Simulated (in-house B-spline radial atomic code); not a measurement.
Ionisation energies along the 34-electron series, configuration [Ar] 3d10 4s2 4p4, as differences of self-consistent energies. Dirac energy differences include first-order Breit, QED and recoil terms. NIST's values go from ground level to ground level; the uncertainty of those that are theory runs from under 0.1 % in few-electron ions to several per cent in heavy many-electron ones. Computed with an all-electron radial atomic-structure program (B-spline basis): Dirac-Hartree-Fock, average of the configuration, finite nuclei.

```csv
ion,configuration after,ionisation energy (eV),IE/(q+1)² (eV),Breit and QED recoil part (eV),tabulated value (eV),tabulated kind,computed minus tabulated (eV)
At51+,[Ar] 3d10 4s2 4p3,3042.6,1.1252,-3.7832,2977,tabulated theory,66
Rn52+,[Ar] 3d10 4s2 4p3,3152.3,1.1222,-3.9838,3082,tabulated theory,70
Fr53+,[Ar] 3d10 4s2 4p3,3264.2,1.1194,-4.1924,3190,tabulated theory,74
Ra54+,[Ar] 3d10 4s2 4p3,3378.2,1.1167,-4.4089,3298,tabulated theory,80
Ac55+,[Ar] 3d10 4s2 4p3,3494.3,1.1143,-4.6337,3409,tabulated theory,85
Th56+,[Ar] 3d10 4s2 4p3,?,?,?,?,tabulated theory,?
Pa57+,[Ar] 3d10 4s2 4p3,?,?,?,?,tabulated theory,?
U58+,[Ar] 3d10 4s2 4p3,3855.8,1.1077,-5.3605,3753,tabulated theory,103
Np59+,[Ar] 3d10 4s2 4p3,3980.7,1.1058,-5.6212,3872,tabulated theory,109
Pu60+,[Ar] 3d10 4s2 4p3,4107.9,1.104,-5.8915,3993,tabulated theory,115
Am61+,[Ar] 3d10 4s2 4p3,4237.3,1.1023,-6.1719,4115,tabulated theory,122
Cm62+,[Ar] 3d10 4s2 4p3,?,?,?,?,tabulated theory,?
Bk63+,[Ar] 3d10 4s2 4p3,4503.1,1.0994,-6.764,4365,tabulated theory,138
```

Q: Fill in the row of Th56+.

A: ionisation energy (eV): 3612.6; IE/(q+1)² (eV): 1.1119; Breit and QED recoil part (eV): -4.8671; tabulated value (eV): 3522; computed minus tabulated (eV): 91.

Q: Fill in the row of Pa57+.

A: ionisation energy (eV): 3733.1; IE/(q+1)² (eV): 1.1097; Breit and QED recoil part (eV): -5.1093; tabulated value (eV): 3637; computed minus tabulated (eV): 96.

Q: Fill in the row of Cm62+.

A: ionisation energy (eV): 4369.1; IE/(q+1)² (eV): 1.1008; Breit and QED recoil part (eV): -6.4626; tabulated value (eV): 4239; computed minus tabulated (eV): 130.

Where a p, d or f electron is removed, the computed value is a mean over both j, so part of the spin-orbit splitting enters the gap to the tabulated one, beside averaging over terms, missing correlation and the tabulated value's own uncertainty.

Time and hardware: 26 timed runs behind this needed 0.39 to 1.1 s of wall time each (median 0.64 s), on one thread (processor not recorded).
